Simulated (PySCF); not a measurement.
Computational details: σ from GIAO-PBE0/pcSseg-1, GFN2-xTB geometry, in PySCF 2.14.0 with density-fitted response routines (relativity neglected, single conformer, averaged over atoms made equivalent by symmetry, fast rotation or ring inversion, no solvent model).

δ = σ(ref) − σ, references computed at the same level: 1H and 13C against TMS. Shifts are as computed. Against solution values, carbons near 30 ppm lie about +3 ppm off and those near 130 ppm about +5 ppm. Of 1211 compounds with measured shifts, 218 miss one by over three times the rms of a fit or turn the order of signals round; such compounds aren't used in these exercises.

Problem. Order these molecules by the shift of their most deshielded carbon-bound hydrogen, lowest δ first.
A. F/C=P/c1ccncc1
B. C#CC/P=C(/C)F
C. COP(=O)(OC)OC
D. C=C(O[SiH2][C@H](C)F)C(C)=O

Solution. B (2.88 ppm, hydrogen on a propargylic sp3 CH2 bonded to P), C (3.93 ppm, hydrogen on a methyl carbon bonded to O), D (5.66 ppm, hydrogen on a β carbon of a C=C–C=O unit), A (9.55 ppm, hydrogen on a carbon double-bonded to a heavier main-group atom).

Problem. Order these molecules by the shift of their most shielded carbon, lowest δ first.
A. C#CC/P=C(/C)F
B. COP(=O)(OC)OC
C. F/C=P/c1ccncc1
D. C=C(O[SiH2][C@H](C)F)C(C)=O

Solution. A (14.4 ppm, propargylic sp3 CH2 bonded to P), D (20.4 ppm, methyl carbon), B (54.4 ppm, methyl carbon bonded to O), C (131.6 ppm, aromatic CH).

Problem. How many 13C and 1H signals does each give (equivalence by symmetry and fast rotation, but not about amide C–N or C=N bonds)? `C=C(O[SiH2][C@H](C)F)C(C)=O`, `C#CC/P=C(/C)F`, `COP(=O)(OC)OC`, `F/C=P/c1ccncc1`

Solution. C=C(O[SiH2][C@H](C)F)C(C)=O: 6 C, 7 H; C#CC/P=C(/C)F: 5 C, 3 H; COP(=O)(OC)OC: 1 C, 1 H; F/C=P/c1ccncc1: 4 C, 3 H.

Time and hardware: 4 timed runs behind this (PBE0/pcSseg-1 NMR shielding; inputs of 13 to 21 atoms) took 26 to 99 s of wall time each, on one thread of Arm Neoverse N1 (where recorded). Some hosts were shared with other jobs.
